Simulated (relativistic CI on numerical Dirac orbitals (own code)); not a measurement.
Rf XCIII: computed level list

Calculated at this level of theory: Dirac-Coulomb-Breit CI, KLI orbitals optimised for each configuration, a model potential for QED, unscaled Slater integrals (own radial code, finite nucleus).

Configuration list (outside the closed core [Ne]): 3s², 3s3p, 3p², 3s3d, 3d², 3p3d, 3p4s, 3s4s, 3d4s, 3s4p, 3s4d, 3s4f, 3s5s, 3s5p, 4s², 3s5d, 3s5f, 3s5g, 3s6s, 3s6p, 3s6d. Levels of other configurations are missing.

```tsv
No.	Configuration	Term	J	E (eV)	%	Next component (%)	jj configuration (%)
1	3s²	¹S	0	0.00	99		closed (99)
2	3s3p	³P°	0	249.04	100		3s 3p1/2 (100)
3	3s3p	³P°	1	275.42	68	31 ¹P°	3s 3p1/2 (100)
4	3p²	³P	0	587.94	67	32 ¹S	3p1/2^2 (99)
5	3s3p	³P°	2	2271.34	100		3s 3p3/2 (100)
6	3s3p	¹P°	1	2328.99	68	31 ³P°	3s 3p3/2 (100)
7	3p²	¹D	2	2570.50	41	21 3s3d ³D	3p1/2 3p3/2 (62)
8	3p²	³P	1	2585.10	98	2 3s3d ³D	3p1/2 3p3/2 (98)
9	3s3d	³D	1	2599.64	98	2 3p² ³P	3s 3d3/2 (98)
10	3s3d	³D	2	2635.86	44	24 3p² ¹D	3s 3d3/2 (62)
11	3p3d	³F°	2	2863.59	75	20 ¹D°	3p1/2 3d3/2 (100)
12	3p3d	³D°	1	2924.36	51	32 ¹P°	3p1/2 3d3/2 (100)
13	3s3d	³D	3	2994.45	100		3s 3d5/2 (100)
14	3s3d	¹D	2	3020.63	64	35 ³D	3s 3d5/2 (99)
15	3p3d	³P°	2	3292.57	48	35 ³D°	3p1/2 3d5/2 (100)
16	3p3d	³F°	3	3298.73	47	31 ¹F°	3p1/2 3d5/2 (100)
17	3p²	³P	2	4617.35	66	34 ¹D	3p3/2^2 (100)
18	3p²	¹S	0	4648.60	67	33 ³P	3p3/2^2 (100)
19	3p3d	³D°	2	4910.83	53	22 ¹D°	3p3/2 3d3/2 (100)
20	3p3d	³F°	3	4925.01	52	38 ¹F°	3p3/2 3d3/2 (100)
21	3p3d	³P°	1	4926.58	55	39 ³D°	3p3/2 3d3/2 (100)
22	3p3d	³P°	0	4926.93	100		3p3/2 3d3/2 (100)
23	3d²	³F	2	5222.01	69	26 ¹D	3d3/2^2 (100)
24	3d²	³P	0	5265.61	63	36 ¹S	3d3/2^2 (100)
25	3p3d	³F°	4	5288.65	100		3p3/2 3d5/2 (100)
26	3p3d	¹D°	2	5306.22	45	43 ³P°	3p3/2 3d5/2 (100)
27	3p3d	³D°	3	5332.44	68	30 ¹F°	3p3/2 3d5/2 (100)
28	3p3d	¹P°	1	5352.89	62	28 ³P°	3p3/2 3d5/2 (100)
29	3d²	³F	3	5610.96	100		3d3/2 3d5/2 (100)
30	3d²	³P	2	5628.71	50	26 ¹D	3d3/2 3d5/2 (100)
```

Energies count from the lowest computed level; ° marks odd parity. Filled j subshells are mostly left out of the jj labels.

The mean weight of the leading LS term, summed over parents, in these 30 levels is 71 %, and that of the leading jj configuration (from the same eigenvectors) 97 %, so jj coupling describes them better and the LS labels are nominal.

At this charge energies of transitions that change n are usually good to better than 1 %, and those within a shell (Δn = 0) to a few per cent.

LS names give the leading component of a level, which can be under half, so a name can repeat, a term be missing and a line seem to break the LS rules.

The calculation behind this took 1.9 s on one thread (processor not recorded).
